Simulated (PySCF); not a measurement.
Isomers of C2H8FNSi, mass 93.041 u with the commonest isotopes. Theory: PBE0/def2-SVPD in PySCF (dipole) on a GFN2-xTB geometry, gas phase. One conformer each, none proved a minimum here; rigid rotors.

**Question.** Order these by rotational constant C, smallest first.
A. `[NH2:1][SiH2:2][CH2:3][CH2:4][F:5]` with H–N1–Si2–C3 -48° and 175°, N1–Si2–C3–C4 -175°, Si2–C3–C4–F5 -60°
B. `[CH3:1][C@H:2]([F:3])[SiH2:4][NH2:5]` with C1–C2–Si4–N5 60°, C2–Si4–N5–H 180° and 41°
C. `[CH3:1][Si:2]([CH3:3])([NH2:4])[F:5]` with C1–Si2–N4–H 70° and -71°
D. `[NH2:1][CH2:2][CH2:3][SiH2:4][F:5]` with H–N1–C2–C3 62° and -56°, N1–C2–C3–Si4 -60°, C2–C3–Si4–F5 72°

**Answer.** A (1679 MHz), D (1999 MHz), B (2464 MHz), C (3095 MHz).

**Question.** Order these by rotational constant A, largest first.
A. `[CH3:1][CH2:2][NH:3][SiH2:4][F:5]` with C1–C2–N3–Si4 86°, C2–N3–Si4–F5 49°
B. `[CH3:1][Si:2]([CH3:3])([NH2:4])[F:5]` with C1–Si2–N4–H 70° and -71°
C. `[NH2:1][CH2:2][CH2:3][SiH2:4][F:5]` with H–N1–C2–C3 62° and -56°, N1–C2–C3–Si4 -60°, C2–C3–Si4–F5 72°
D. `[NH2:1][SiH2:2][CH2:3][CH2:4][F:5]` with H–N1–Si2–C3 -48° and 175°, N1–Si2–C3–C4 -175°, Si2–C3–C4–F5 -60°
E. `[CH3:1][C@H:2]([F:3])[SiH2:4][NH2:5]` with C1–C2–Si4–N5 60°, C2–Si4–N5–H 180° and 41°

**Answer.** D (9936 MHz), A (7745 MHz), C (6055 MHz), E (5344 MHz), B (3549 MHz).

**Question.** Order these by radius of gyration √(Σ m r²/M), largest first.
A. `[NH2:1][CH2:2][CH2:3][SiH2:4][F:5]` with H–N1–C2–C3 62° and -56°, N1–C2–C3–Si4 -60°, C2–C3–Si4–F5 72°
B. `[CH3:1][C@H:2]([F:3])[SiH2:4][NH2:5]` with C1–C2–Si4–N5 60°, C2–Si4–N5–H 180° and 41°
C. `[NH2:1][SiH2:2][CH2:3][CH2:4][F:5]` with H–N1–Si2–C3 -48° and 175°, N1–Si2–C3–C4 -175°, Si2–C3–C4–F5 -60°
D. `[CH3:1][CH2:2][NH:3][SiH2:4][F:5]` with C1–C2–N3–Si4 86°, C2–N3–Si4–F5 49°
E. `[CH3:1][Si:2]([CH3:3])([NH2:4])[F:5]` with C1–Si2–N4–H 70° and -71°

**Answer.** C (1.839 Å), D (1.730 Å), A (1.694 Å), B (1.627 Å), E (1.561 Å).

```tsv
SMILES	point group	Ia (u·Å²)	Ib (u·Å²)	Ic (u·Å²)	κ	μa (D)	μb (D)	μc (D)
NCC[SiH2]F	C1	83.46	197.88	252.77	-0.73	0.20	2.03	0.37
C[Si](C)(N)F	C1	142.39	147.74	163.31	0.43	0.33	0.61	2.35
N[SiH2]CCF	C1	50.86	277.19	301.00	-0.97	1.30	1.36	0.15
CCN[SiH2]F	C1	65.26	237.63	254.23	-0.95	1.83	1.57	0.20
CC[Si@H](N)F	C1	82.27	197.16	250.79	-0.73	1.59	1.70	0.59
C[C@H](F)[SiH2]N	C1	94.57	193.10	205.12	-0.89	0.94	0.83	0.03
```

Time and hardware: 6 timed runs behind this (TDDFT PBE0/def2-SVPD; inputs of 13 atoms) took 18 to 35 s of wall time each (median 18 s), on one thread of Arm Neoverse N1 or Arm Neoverse V2. The hosts were shared with other jobs.
